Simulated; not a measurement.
Consider the formal exchange of groups at a Ge–C bond: `C=N[CH](F)[GeH3]` + `C[SiH2]O` → `O[SiH2][CH2][GeH3]` + `C=NCF`.

Calculated with an electronic-structure code (gas phase, PBE0-D4/def2-TZVP geometries, no zero-point term in ΔE). CCSD(T)/CBS is the MP2 limit (def2-TZVPP, def2-QZVPP) plus CCSD(T) − MP2 in def2-TZVPP, frozen cores. This one scheme is used for every species. For Ge outer-core shells are correlated without core-valence functions, which leaves a few kJ/mol of doubt a bond. Scalar relativity is left out up to krypton. Each species was taken in one conformer, which may not be the lowest.

```
             species  CCSD(T)/CBS(def2) energy (Eh)
  `C=N[CH](F)[GeH3]`                    -2310.26288
          `C[SiH2]O`                     -405.96945
`O[SiH2][CH2][GeH3]`                    -2483.27897
             `C=NCF`                     -232.96675
```

Question: Work out ΔE.

Answer: ΔE = (-2483.27897) + (-232.96675) − (-2310.26288) − (-405.96945) = -0.01339 Eh = -0.36 eV.

Largest T1 diagnostic among the species: 0.012.

In def2-TZVPP, CCSD(T) changes the Hartree–Fock value by +0.05 eV (the triples alone add +0.01 eV) and MP2 changes it by +0.04 eV. From PBE to PBE0 (25 % exact exchange), in def2-TZVPP and without D4, ΔE moves by −0.06 eV.

Wall times of runs on species here (8 to 12 atoms): PBE0-D4/def2-TZVPP single point (4 runs), 1.7 to 6.5 s each; PBE0-D4/def2-TZVP vibrational analysis (3 runs), 68 s to 4.9 min each. They ran on 2 to 4 threads of Arm Neoverse V2 or Intel Xeon 6975P-C (where recorded). Some hosts were shared, so the times are rough. The program was a development build.
